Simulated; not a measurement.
`C=[CH][AlH][Cl]` + HCl → `[Cl][AlH][Cl]` + ethylene at 400 K and 1 bar (ligand exchange at the Al–C bond).

Calculated with an electronic-structure code (gas phase, PBE0-D4/def2-TZVP geometries, no zero-point term in ΔE). CCSD(T)/CBS is the MP2 limit (def2-TZVPP, def2-QZVPP) plus CCSD(T) − MP2 in def2-TZVPP, frozen cores. This one scheme is used for every species. One conformer a species, not always the lowest.

| species | CCSD(T)/CBS energy (Eh) | H − E (kJ/mol) | S (J/(mol·K)) |
| --- | --- | --- | --- |
| `C=[CH][AlH][Cl]` | -780.34819 | 159.6 | 349.6 |
| HCl | -460.38127 | 29.6 | 195.4 |
| `[Cl][AlH][Cl]` | -1162.30651 | 46.2 | 307.4 |
| `C=C` | -78.48111 | 149.4 | 232.7 |

H − E and S are ideal-gas, rigid-rotor, harmonic terms from PBE0-D4/def2-TZVP, for one conformer and one mirror image of each species. 1 Eh = 2625.50 kJ/mol, R = 8.31446 J/(mol·K).

Q: By hand: ΔE, ΔH, ΔS and ΔG.

A: ΔE = (-1162.30651) + (-78.48111) − (-780.34819) − (-460.38127) = -0.05816 Eh = -152.7 kJ/mol. Δ(H − E) = 46.2 + 149.4 − 159.6 − 29.6 = 6.4, so ΔH = -146.3 kJ/mol. ΔS = 307.4 + 232.7 − 349.6 − 195.4 = -4.9 J/(mol·K). ΔG = -146.3 − 400 × (-4.9)/1000 = -144.3 kJ/mol.

Q: By hand: the equilibrium constant, and the temperature at which ΔG would vanish if ΔH and ΔS stayed fixed.

A: log₁₀ K = −ΔG/(RT ln 10) = 18.8. ΔG = 0 at ΔH/ΔS = 29857 K, far beyond where these terms or the molecules hold.

The number of gas molecules stays the same, so ΔS is small and ΔH decides. A doubt of 5 kJ/mol in ΔE shifts log₁₀ K by 0.7 here. Other conformers and mirror images would add mixing entropy, several J/(mol·K) or more a flexible species. These are equilibria of isolated gas molecules and say nothing of rates. Largest T1 diagnostic: 0.011 (customary marks: 0.02 for closed shells, 0.045 for open ones).

Wall-clock times of runs on species here (2 to 8 atoms): PBE0-D4/def2-TZVPP single point (4 runs), 0.2 to 3.5 s each on 2 to 4 threads; PBE0-D4/def2-TZVP relaxation (4 runs), 0.65 to 25 s each on 2 to 4 threads; CCSD(T)/def2-QZVPP single point (3 runs), 0.95 to 18 s each on 2 to 4 threads, plus one NVIDIA H100 GPU for one of the runs; MP2/def2-QZVPP single point, 20 s on 2 threads. They ran on AMD EPYC 7R13 or Arm Neoverse V2 (where recorded). Some hosts and some GPUs were shared, so the times are rough. The program was a development build.
